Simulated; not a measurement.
Pt(allyl)Cl(PH3) (C₃H₈ClPPt), relaxed as a singlet with RKS B3LYP-D4/def2-SVP, starting from the GFN2-xTB geometry. Force threshold 0.02 eV/Å.

In the def2 sets Pt takes a core potential; there is no spin–orbit coupling.

Start:

```xyz
14

Pt    0.1039   -0.2960   -0.3047
C    -1.3927    0.7999   -1.3361
C    -0.6870    1.6567   -0.4663
C    -0.6095    1.3102    0.9021
H    -2.3078    0.3220   -0.9849
H    -1.3830    1.0161   -2.3972
H    -0.0419    2.4360   -0.8686
H    -1.4846    0.8778    1.3857
H     0.0013    1.9207    1.5545
Cl    0.4593   -2.0824   -1.7298
P     1.5172   -1.6333    0.8450
H     2.6794   -1.9973    0.1989
H     1.0574   -2.9080    1.1021
H     2.0879   -1.4226    2.0992
```

Problem. Estimate the energy that the relaxation releases and the steps that it takes.

Solution. 29.1 kJ/mol, in 7 steps; 38 s on 4 threads of Arm Neoverse N1 on a shared host. No frequencies were taken in this run, so the end may be a saddle point.

Problem. Does the start keep its bonding?

Solution. By distances, no bond broke or formed. The bond that changes most is Pt1–Cl10, from 2.31 to 2.38 Å (atoms count from 1).

Problem. Predict the relaxed structure.

Solution. 
```xyz
14

Pt    0.0498   -0.3848   -0.3777
C    -1.4520    0.8730   -1.3523
C    -0.6733    1.6365   -0.4475
C    -0.5968    1.2232    0.9147
H    -2.3927    0.4165   -1.0258
H    -1.3589    1.0553   -2.4254
H     0.0552    2.3564   -0.8365
H    -1.4918    0.8421    1.4201
H     0.1239    1.7230    1.5686
Cl    0.2771   -2.1193   -1.9983
P     1.5396   -1.6151    0.8858
H     2.7837   -1.9089    0.2788
H     1.1374   -2.9256    1.2404
H     1.9989   -1.1723    2.1551
```
Bond lengths: 3 × C–Pt 2.15 to 2.19 Å; 2 × C–C 1.42 to 1.43 Å; 1 × P–Pt 2.31 Å; 1 × Cl–Pt 2.38 Å; 5 × C–H 1.09 to 1.10 Å; 3 × H–P 1.42 Å.
